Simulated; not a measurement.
Be II, 3 electrons, occupied as [He] 2s1.

All-electron calculation, Dirac Kohn-Sham, PBE, spin-unpolarised, spherical densities, finite nucleus; Fermi nuclear charge, rms radius 2.519 fm. Program: a radial shooting solver on a logarithmic mesh with Libxc functionals.

Energy parts (hartree):
total: -14.28190
kinetic: 14.23258
electron-nucleus: -31.83072
Hartree: 5.81221
exchange-correlation: -2.49596

Orbitals (lengths in bohr, moments of r in powers of bohr; r(90%) holds 90 % of the orbital's charge):
| orbital | occ. | eigenvalue (hartree) | r(90%) |
|---|---|---|---|
| 1s1/2 | 2 | -4.32861 | 0.758 |
| 2s1/2 | 1 | -0.50348 | 3.56 |

The highest occupied level is 2s1/2 at -13.700 eV. Summed over all electrons, <r^2> = 6.656 bohr^2, which gives a Langevin (diamagnetic) susceptibility term of -5.27 x 10^-6 cm^3/mol. For comparison, the ionisation energy in NIST's Atomic Spectra Database is 18.211 eV (measured). In exact Kohn-Sham theory the highest level is minus the ionisation energy, but local and semilocal functionals leave it too shallow, through self-interaction and a potential that decays too fast; potentials with the right tail come closer. The density falls to 0.001 e/bohr^3 at r = 3.46 bohr.

Beside tabulated values, note that spin-unpolarised runs miss the spin-polarisation part of the exchange energy of open shells.

The calculation behind this took 0.02 s on one thread (processor not recorded).
